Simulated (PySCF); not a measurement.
**A search over the determinants of SnAt⁺**

Unrestricted PBE0; PySCF, scalar-relativistic core potentials, basis sets Sn def2-SVP with ECP28, At def2-SVP with ECP60. Outer shells of the fragments: Sn+ 4d10 5s2 5p1; At 5d10 6s2 6p5.

Followed along the bond (rough minima from three points):

```tsv
2Ms+1	unpaired	⟨S²⟩ at the start	R at minimum (Å)	Te (eV)
1	none	0.00	2.70	0.00
3	π ↑↑	2.00	none in the scan	≤ 2.24
```

Solutions found at the starting distance of 2.875 Å, counted from the lowest of them; the search is not exhaustive and high or unbound solutions are not listed, so other states can lie among these:

```csv
2Ms+1,unpaired,term,E (eV),⟨S²⟩,⟨Lz²⟩,μ (D)
1,none,¹Σ⁺,0.00,0.00,0.00,-6.35
3,π ↑↑,mixed,2.22,2.00,2.01,-2.09
3,π ↑↑,mixed,2.36,2.00,2.01,-2.20
1,π ↑↓,mixed,2.37,1.01,2.01,-2.22
3,"σ ↑, π ↑",³Π,2.71,2.01,1.01,-4.35
1,"σ ↓, π ↑",mixed,2.91,1.01,1.01,-4.22
```

A term symbol is given only where ⟨S²⟩ and ⟨Lz²⟩ are close to those of a pure state; real π, δ and φ orbitals otherwise mix terms. A positive dipole points towards At; it is taken about the centre of mass and depends on that origin.

Spin–orbit coupling is left out, which matters for elements this heavy, above all for dissociation energies. Counting both spins, an empty level lies below a filled one in some of these solutions, because spin and occupation are held.

The PySCF run behind this (2 atoms in its input) needed 7.3 s of wall time on one thread of AMD EPYC 7R13 (Zen 3). The host was shared, so the time is rough.
